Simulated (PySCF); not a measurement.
# Basis-set dependence of population analyses: benzylamine

Benzylamine, C7H9N.
SMILES with atom numbers: `[NH2:1][CH2:2][c:3]1[cH:4][cH:5][cH:6][cH:7][cH:8]1` (hydrogens: H9, H10 on N1; H11, H12 on C2; H13 on C4; H14 on C5; H15 on C6; H16 on C7; H17 on C8)

PBE0 throughout (PySCF), one geometry, spherical d and f functions. One conformer (not necessarily the lowest) at the PBE0-D3(BJ)/def2-SVP geometry, without solvent, vibrations or thermal averaging. Atoms taken as equivalent share a column and are averaged. The first 7 of 11 kinds of atom are listed.

Mulliken charges (e):

| basis | functions | N1 | C2 | C3 | C4/C8 | C5/C7 | C6 | H9/H10 |
| --- | --- | --- | --- | --- | --- | --- | --- | --- |
| STO-3G | 49 | -0.404 | -0.078 | -0.014 | -0.090 | -0.087 | -0.087 | +0.172 |
| pcSseg-0 | 90 | -0.757 | -0.212 | -0.228 | -0.170 | -0.242 | -0.232 | +0.292 |
| 6-31G | 90 | -0.679 | -0.288 | +0.054 | -0.186 | -0.168 | -0.169 | +0.290 |
| 6-31G* | 130 | -0.737 | -0.287 | +0.118 | -0.211 | -0.168 | -0.173 | +0.319 |
| cc-pVDZ | 157 | -0.205 | +0.063 | -0.104 | -0.003 | +0.004 | -0.006 | +0.085 |
| def2-SVP | 157 | -0.254 | +0.124 | -0.117 | -0.028 | -0.017 | -0.019 | +0.103 |
| pcSseg-1 | 181 | -0.433 | +0.035 | -0.278 | -0.045 | -0.082 | -0.088 | +0.168 |
| aug-cc-pVDZ | 265 | -0.285 | +0.677 | +1.510 | +0.511 | +0.262 | +0.470 | +0.005 |
| 6-311+G(2d,p) | 270 | -0.482 | -0.338 | +0.804 | -0.463 | -0.118 | -0.114 | +0.234 |
| def2-TZVP | 302 | -0.485 | -0.139 | +0.137 | -0.210 | -0.107 | -0.132 | +0.215 |

IAO charges (e):

| basis | functions | N1 | C2 | C3 | C4/C8 | C5/C7 | C6 | H9/H10 |
| --- | --- | --- | --- | --- | --- | --- | --- | --- |
| STO-3G | 49 | -0.430 | -0.193 | -0.032 | -0.140 | -0.138 | -0.140 | +0.195 |
| pcSseg-0 | 90 | -0.533 | -0.171 | -0.028 | -0.157 | -0.148 | -0.153 | +0.232 |
| 6-31G | 90 | -0.560 | -0.178 | -0.015 | -0.162 | -0.149 | -0.155 | +0.242 |
| 6-31G* | 130 | -0.558 | -0.152 | -0.013 | -0.156 | -0.143 | -0.150 | +0.239 |
| cc-pVDZ | 157 | -0.554 | -0.150 | -0.010 | -0.159 | -0.146 | -0.153 | +0.239 |
| def2-SVP | 157 | -0.547 | -0.146 | -0.011 | -0.155 | -0.143 | -0.150 | +0.235 |
| pcSseg-1 | 181 | -0.561 | -0.150 | -0.015 | -0.160 | -0.147 | -0.155 | +0.240 |
| aug-cc-pVDZ | 265 | -0.588 | -0.155 | -0.010 | -0.163 | -0.150 | -0.158 | +0.250 |
| 6-311+G(2d,p) | 270 | -0.589 | -0.156 | -0.011 | -0.162 | -0.150 | -0.157 | +0.251 |
| def2-TZVP | 302 | -0.585 | -0.155 | -0.009 | -0.162 | -0.150 | -0.157 | +0.249 |

Hirshfeld charges (e):

| basis | functions | N1 | C2 | C3 | C4/C8 | C5/C7 | C6 | H9/H10 |
| --- | --- | --- | --- | --- | --- | --- | --- | --- |
| STO-3G | 49 | -0.220 | +0.045 | -0.012 | -0.036 | -0.029 | -0.029 | +0.088 |
| pcSseg-0 | 90 | -0.239 | -0.012 | -0.003 | -0.054 | -0.046 | -0.047 | +0.101 |
| 6-31G | 90 | -0.246 | -0.011 | -0.005 | -0.056 | -0.048 | -0.050 | +0.103 |
| 6-31G* | 130 | -0.240 | -0.015 | -0.003 | -0.055 | -0.049 | -0.051 | +0.103 |
| cc-pVDZ | 157 | -0.230 | -0.024 | -0.002 | -0.054 | -0.048 | -0.051 | +0.104 |
| def2-SVP | 157 | -0.236 | -0.024 | -0.001 | -0.055 | -0.049 | -0.051 | +0.105 |
| pcSseg-1 | 181 | -0.241 | -0.027 | -0.003 | -0.055 | -0.050 | -0.053 | +0.104 |
| aug-cc-pVDZ | 265 | -0.240 | -0.036 | -0.007 | -0.056 | -0.053 | -0.056 | +0.105 |
| 6-311+G(2d,p) | 270 | -0.240 | -0.033 | -0.011 | -0.057 | -0.053 | -0.055 | +0.106 |
| def2-TZVP | 302 | -0.241 | -0.033 | -0.006 | -0.056 | -0.052 | -0.055 | +0.107 |

Question: Which scheme is steadiest as the basis changes?

Answer: Largest range over the bases for any column: Hirshfeld 0.08 e, IAO 0.16 e, Mulliken 1.79 e. Hirshfeld charges move least and Mulliken charges most, counted in e. Without the minimal STO-3G basis the ranges are Hirshfeld 0.03, IAO 0.06, Mulliken 1.79 e.

Question: How much do the charges still move between the two largest bases, 6-311+G(2d,p) and def2-TZVP?

Answer: At most, over all atoms: Mulliken 0.667 e, IAO 0.004 e, Hirshfeld 0.005 e.

Question: What do the same runs give for the total energy, the frontier levels and the dipole moment?

Answer: 
| basis | energy (Eh) | HOMO (eV) | LUMO (eV) | μ (D) |
| --- | --- | --- | --- | --- |
| STO-3G | -322.5253 | -4.04 | 2.66 | 1.27 |
| pcSseg-0 | -325.7850 | -6.40 | -0.25 | 1.65 |
| 6-31G | -326.4329 | -6.33 | 0.10 | 1.73 |
| 6-31G* | -326.5093 | -6.45 | 0.11 | 1.39 |
| cc-pVDZ | -326.5408 | -6.54 | -0.09 | 1.09 |
| def2-SVP | -326.2866 | -6.59 | -0.18 | 1.19 |
| pcSseg-1 | -326.4779 | -6.74 | -0.31 | 1.28 |
| aug-cc-pVDZ | -326.5605 | -6.80 | -0.39 | 1.20 |
| 6-311+G(2d,p) | -326.6090 | -6.81 | -0.38 | 1.27 |
| def2-TZVP | -326.6340 | -6.77 | -0.32 | 1.23 |

The dipole is fixed by the density alone, so its range of 0.64 D shows that the density itself changes with the basis, not only its division among atoms.

Cost: 10 timed runs behind this (inputs of 17 atoms) took 4.5 to 51 s of wall time each (median 17 s), on one thread (processor not recorded). Among them: PBE0/STO-3G NMR shielding, 4.5 s; PBE0/6-31G NMR shielding, 10 s; PBE0/def2-SVP NMR shielding, 17 s; PBE0/pcSseg-1 NMR shielding, 18 s; PBE0/6-311+G(2d,p) NMR shielding, 37 s; PBE0/def2-TZVP NMR shielding, 51 s. The times give a sense of scale, and aren't a controlled comparison.
